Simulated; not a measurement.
A nudged elastic band was laid between two geometries of AlH4NO2 + H2 (10 atoms, charge 0, multiplicity 1).

Level of theory: RKS BHLYP-D4/def2-SVP.

```
movable images  : 9
climbing image  : yes
spring          : 5.0 eV/Å²
optimiser       : quadratic models (default)
start path      : through a guess of the saddle point
force threshold : 0.05 eV/Å
iteration limit : 60
end points      : relaxed
```

Image 0:

```xyz
10
Properties=species:S:1:pos:R:3
Al 0.057 -0.418 0.321
N -0.030 -0.359 2.076
H -0.864 -0.396 2.637
H 0.783 -0.308 2.667
O 1.590 -0.365 -0.383
H 1.783 -0.407 -1.311
O -1.294 -0.566 -0.680
H -2.215 -0.652 -0.473
H -0.241 2.621 0.530
H -0.194 2.175 1.137
```

Image 10:

```xyz
10
Properties=species:S:1:pos:R:3
Al -0.115 0.415 0.012
N -0.009 0.298 2.017
H -0.798 -0.271 2.303
H 0.851 -0.198 2.226
O 1.399 -0.374 -0.240
H 1.902 -0.390 -1.044
O -1.557 -0.530 -0.058
H -2.062 -0.741 -0.834
H -0.215 1.946 -0.395
H -0.022 1.169 2.532
```

Task: What changes between the two ends?

Result: Bonds broken: H9–H10. Bonds formed: Al1–H9, N2–H10. AlH4NO2 + H2 becomes AlH6NO2.

Task: Give the energies along the band, and the barrier.

Result: It converged. The highest image is number 5 of 0 to 10, 0.82 eV above the first end and 1.60 eV above the last; the last end lies 0.79 eV below the first. Beside the main top the profile has a ripple of under 15 meV (maxima at images 2, 5), which may be a very shallow well or noise. A vibrational analysis at the climbing image gives one clearly imaginary mode, 1371i cm⁻¹: a first-order saddle point. The orbitals stay closed-shell, which can raise the energy where a bond breaks towards radicals; this wasn't checked here.

```
image  path coordinate (Å)  energy (eV)  H9–H10 (Å)  Al1–H9 (Å)  N2–H10 (Å)
    0                 0.00         0.00        0.75        3.06        2.71
    1                 0.80         0.00        0.75        2.69        2.93
    2                 1.59         0.03        0.75        2.52        2.77
    3                 2.39         0.01        0.75        2.66        2.91
    4                 3.18         0.09        0.76        2.34        2.22
    5                 3.96         0.82        1.01        1.81        1.39
    6                 4.36         0.10        1.45        1.67        1.08
    7                 4.75        -0.43        1.92        1.61        1.02
    8                 5.14        -0.66        2.36        1.59        1.01
    9                 5.53        -0.76        2.74        1.59        1.01
   10                 5.93        -0.79        3.03        1.59        1.01
```

Task: What is the geometry of the highest image?

Result: 
```xyz
10
Properties=species:S:1:pos:R:3
Al -0.083 0.032 0.261
N -0.024 0.183 2.124
H -0.831 -0.036 2.693
H 0.824 -0.010 2.638
O 1.414 -0.411 -0.396
H 1.717 -0.428 -1.294
O -1.605 -0.419 -0.323
H -1.859 -0.803 -1.151
H -0.108 1.824 0.529
H -0.069 1.392 1.440
```

The band took 34 iterations and of the order of 20 core-minutes.

Run time: 10 min on 2 threads of Arm Neoverse V1 (shared host), peak memory 0.17 GiB.
